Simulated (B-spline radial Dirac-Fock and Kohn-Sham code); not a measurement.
Calculated with a radial B-spline solver, using one-electron (LDA, Dirac) transition rates at Dirac-Fock energies. Free neutral atoms.

**Question.** Order these holes by fluorescence yield, smallest first.
A. Po M5 (3d5/2)
B. I M4 (3d3/2)
C. Cd L2 (2p1/2)
D. Ta L3 (2p3/2)
E. Mt L3 (2p3/2)

**Answer.** B (0.000418), A (0.0316), C (0.0589), D (0.250), E (0.582).

**Question.** Order these holes by fluorescence yield, smallest first.
A. Cm L2 (2p1/2)
B. Sm K (1s)
C. Cu L2 (2p1/2)
D. Ds L3 (2p3/2)
E. Ce L3 (2p3/2)

**Answer.** C (0.00972), E (0.119), A (0.481), D (0.588), B (0.929).

**Question.** Order these holes by fluorescence yield, smallest first.
A. Rg L2 (2p1/2)
B. Gd M5 (3d5/2)
C. Bh M5 (3d5/2)
D. Mg K (1s)
E. Lu L3 (2p3/2)

**Answer.** B (0.00665), D (0.0295), C (0.0796), E (0.231), A (0.599).

**Question.** Order these holes by fluorescence yield, smallest first.
A. Sr K (1s)
B. Cs L2 (2p1/2)
C. Md K (1s)
D. Ga M5 (3d5/2)
E. K L2 (2p1/2)

**Answer.** D (5.93e-06), E (0.000182), B (0.0964), A (0.691), C (0.982).
